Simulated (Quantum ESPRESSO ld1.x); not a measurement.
Question: The mean radii <r> (bohr) of the occupied orbitals of an atom or ion are listed with their occupations. All-electron calculation, Dirac Kohn-Sham, PBEsol, spin-unpolarised, spherical densities, point nucleus. Program: ld1.x of Quantum ESPRESSO 7.5.

orbital  occ.      <r>
1s1/2       2  0.01237
2s1/2       2  0.05107
2p1/2       2  0.04099
2p3/2       4  0.05209
3s1/2       2   0.1335
3p1/2       2   0.1249
3p3/2       4   0.1448
3d3/2       4   0.1244
3d5/2       6   0.1301
4s1/2       2   0.2884
4p1/2       2   0.2858
4p3/2       4   0.3241
4d3/2       4   0.3183
4d5/2       6   0.3294
4f5/2       6   0.3132
4f7/2       8   0.3185
5s1/2       2   0.5894
5p1/2       2   0.6088
5p3/2       4   0.6898
5d3/2       4   0.7585
5d5/2       6   0.7866
6s1/2       2    1.305
6p1/2       2    1.457
6p3/2       4    1.723
5f5/2       6    1.167
5f7/2       4    1.211

Name the element and its charge. Open shells, if any, fill j = l - 1/2 first.

Answer: Z = 98, californium, charge +2: Cf2+ in [Rn] 5f10. The 1s radius gives Z: for a bare nucleus <r> = (2 gamma + 1)/(2Z) with gamma = sqrt(1 - (Z/c)^2), 0.01223 bohr for Z = 98, and screening makes it slightly larger (0.01237 here). The occupations add up to 96, and the charge is Z minus that.

Timing: the calculation behind this needed 1.7 s (wall time) on one thread (processor not recorded).
